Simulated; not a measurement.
The numbers below are computed, except where a source is named.
All-electron atom: Fm in [Xe] 4f14 5d10 5f12 6s1 6p6 7s2 6d1 (not the ground configuration).

Code: a radial shooting solver on a logarithmic mesh with Libxc functionals. Model: Dirac Kohn-Sham, BLYP, spin-unpolarised, spherical densities, finite nucleus; open shells fill j = l - 1/2 first; Fermi nuclear charge, rms radius 5.89 fm (estimated from 0.836 A^(1/3) + 0.57 fm).

Energy parts (eV):
part                       energy
total                  -949145.81
kinetic                1221521.64
electron-nucleus      -2504915.80
Hartree                 349544.13
exchange-correlation    -15295.78

Orbitals (lengths in bohr, moments of r in powers of bohr):
| orbital | occ. | eigenvalue (eV) | <r> | <r^2> |
|---|---|---|---|---|
| 1s1/2 | 2 | -142152.3 | 0.01201 | 0.0002052 |
| 2s1/2 | 2 | -27432.18 | 0.04948 | 0.002977 |
| 2p1/2 | 2 | -26573.46 | 0.03950 | 0.002004 |
| 2p3/2 | 4 | -20725.86 | 0.05088 | 0.003159 |
| 3s1/2 | 2 | -7104.934 | 0.1294 | 0.01934 |
| 3p1/2 | 2 | -6702.266 | 0.1208 | 0.01718 |
| 3p3/2 | 4 | -5325.788 | 0.1412 | 0.02321 |
| 3d3/2 | 4 | -4690.330 | 0.1211 | 0.01722 |
| 3d5/2 | 6 | -4425.810 | 0.1270 | 0.01880 |
| 4s1/2 | 2 | -1895.615 | 0.2792 | 0.08819 |
| 4p1/2 | 2 | -1707.419 | 0.2760 | 0.08689 |
| 4p3/2 | 4 | -1333.778 | 0.3148 | 0.1126 |
| 4d3/2 | 4 | -1036.125 | 0.3084 | 0.1096 |
| 4d5/2 | 6 | -969.7881 | 0.3195 | 0.1174 |
| 4f5/2 | 6 | -577.4678 | 0.3022 | 0.1062 |
| 4f7/2 | 8 | -559.0452 | 0.3075 | 0.1098 |
| 5s1/2 | 2 | -437.3314 | 0.5675 | 0.3604 |
| 5p1/2 | 2 | -359.3795 | 0.5842 | 0.3836 |
| 5p3/2 | 4 | -262.5666 | 0.6658 | 0.4979 |
| 5d3/2 | 4 | -148.3379 | 0.7279 | 0.6018 |
| 5d5/2 | 6 | -134.0230 | 0.7557 | 0.6489 |
| 5f5/2 | 6 | -9.5211 | 1.075 | 1.423 |
| 5f7/2 | 6 | -7.5046 | 1.116 | 1.544 |
| 6s1/2 | 1 | -62.8892 | 1.248 | 1.743 |
| 6p1/2 | 2 | -39.5009 | 1.387 | 2.169 |
| 6p3/2 | 4 | -24.3422 | 1.665 | 3.136 |
| 6d3/2 | 1 | -1.7994 | 3.063 | 11.72 |
| 6d5/2 | 0 | -1.2015 | 3.464 | 15.26 |
| 7s1/2 | 2 | -4.6567 | 3.643 | 15.12 |

The highest occupied level is 6d3/2 at -1.799 eV. The density falls to 0.001 e/bohr^3 at r = 5.08 bohr. The electron density at the nucleus is 1.218e+07 e/bohr^3.

The calculation behind this took 0.21 s (wall time) on one thread (processor not recorded).
